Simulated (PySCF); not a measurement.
Isomers of C7H11FOS, one GFN2-xTB conformer each. Single-point energies are computed at PBE0/pcSseg-1 (PySCF, gas phase, no added dispersion term), electronic only.

```csv
SMILES,GFN2-xTB relative energy (kJ/mol)
C=C(F)[C@H]1CC[S@](=O)CC1,0.0
C#C[C@@](C)(F)SCOCC,142.3
CCCC1=CC[C@@H](F)[S@@]1=O,2.6
CS/C(=C\F)[C@@H](C)C(C)=O,22.6
```

Conformers: `[CH2:1]=[C:2]([F:3])[C@H:4]1[CH2:5][CH2:6][S@:7](=[O:8])[CH2:9][CH2:10]1` with C1–C2–C4–C5 117°, C2–C4–C5–C6 71°, C4–C5–C6–S7 66°, C5–C6–S7–O8 45°, C6–S7–C9–C10 62°; `[CH:1]#[C:2][C@@:3]([CH3:4])([F:5])[S:6][CH2:7][O:8][CH2:9][CH3:10]` with C2–C3–S6–C7 38°, C3–S6–C7–O8 -79°, S6–C7–O8–C9 -67°, C7–O8–C9–C10 174°; `[CH3:1][CH2:2][CH2:3][C:4]1=[CH:5][CH2:6][C@@H:7]([F:8])[S@@:9]1=[O:10]` with C1–C2–C3–C4 -178°, C2–C3–C4–C5 -117°, C4–C5–C6–C7 -13°, C5–C6–C7–F8 -96°, C6–C7–S9–O10 87°, C3–C4–S9–C7 -170°; `[CH3:1][S:2]/[C:3](=[CH:4]\[F:5])[C@@H:6]([CH3:7])[C:8]([CH3:9])=[O:10]` with C1–S2–C3–C4 -5°, S2–C3–C6–C7 122°, C3–C6–C8–C9 87°.

What does PBE0/pcSseg-1 give for the same structures?

```json
{"SMILES": "CS/C(=C\\F)[C@@H](C)C(C)=O", "PBE0/pcSseg-1 E (Eh)": "-845.88572", "PBE0/pcSseg-1 (kJ/mol)": "0.0", "GFN2-xTB (kJ/mol)": "22.6", "point group": "C1"}
{"SMILES": "C=C(F)[C@H]1CC[S@](=O)CC1", "PBE0/pcSseg-1 E (Eh)": "-845.85552", "PBE0/pcSseg-1 (kJ/mol)": "79.3", "GFN2-xTB (kJ/mol)": "0.0", "point group": "Cs"}
{"SMILES": "CCCC1=CC[C@@H](F)[S@@]1=O", "PBE0/pcSseg-1 E (Eh)": "-845.84346", "PBE0/pcSseg-1 (kJ/mol)": "111.0", "GFN2-xTB (kJ/mol)": "2.6", "point group": "C1"}
{"SMILES": "C#C[C@@](C)(F)SCOCC", "PBE0/pcSseg-1 E (Eh)": "-845.81341", "PBE0/pcSseg-1 (kJ/mol)": "189.8", "GFN2-xTB (kJ/mol)": "142.3", "point group": "C1"}
```

GFN2-xTB puts C=C(F)[C@H]1CC[S@](=O)CC1 lowest instead; measured from each level's own lowest isomer, the values differ by up to 108.4 kJ/mol (CCCC1=CC[C@@H](F)[S@@]1=O: 2.6 against 111.0). As drawn, the lowest has a C=O bond and a C=C bond outside aromatic rings, which the highest lacks; the highest has a C≡C bond, which the lowest lacks.

Which frontier levels, dipoles and rotational constants go with these structures?

```json
{"SMILES": "CS/C(=C\\F)[C@@H](C)C(C)=O", "HOMO (eV, PBE0/pcSseg-1)": "-6.28", "LUMO (eV)": "-0.61", "dipole (D)": "2.25", "A, B, C (MHz)": "1560, 764.8, 685.6"}
{"SMILES": "C=C(F)[C@H]1CC[S@](=O)CC1", "HOMO (eV, PBE0/pcSseg-1)": "-6.61", "LUMO (eV)": "0.25", "dipole (D)": "2.98", "A, B, C (MHz)": "2394, 771.7, 764.6"}
{"SMILES": "CCCC1=CC[C@@H](F)[S@@]1=O", "HOMO (eV, PBE0/pcSseg-1)": "-6.73", "LUMO (eV)": "-0.58", "dipole (D)": "3.35", "A, B, C (MHz)": "1883, 699.6, 656.2"}
{"SMILES": "C#C[C@@](C)(F)SCOCC", "HOMO (eV, PBE0/pcSseg-1)": "-6.95", "LUMO (eV)": "-0.16", "dipole (D)": "2.49", "A, B, C (MHz)": "1810, 729.5, 642.8"}
```

As an exercise, what shares would exp(−E/RT) give at 2000 K from these electronic energies alone (no entropy, no degeneracies)?

RT = 16.629 kJ/mol: CS/C(=C\F)[C@@H](C)C(C)=O 99.0 %, C=C(F)[C@H]1CC[S@](=O)CC1 0.8 %, CCCC1=CC[C@@H](F)[S@@]1=O 0.1 %, C#C[C@@](C)(F)SCOCC under 0.1 %.

Time and hardware: 4 timed runs behind this (PBE0/pcSseg-1 NMR shielding; inputs of 21 atoms) needed 51 to 89 s of wall time each, on one thread of various Arm Neoverse and Intel Xeon processors (where recorded). Some hosts were shared with other jobs, which can slow a run.
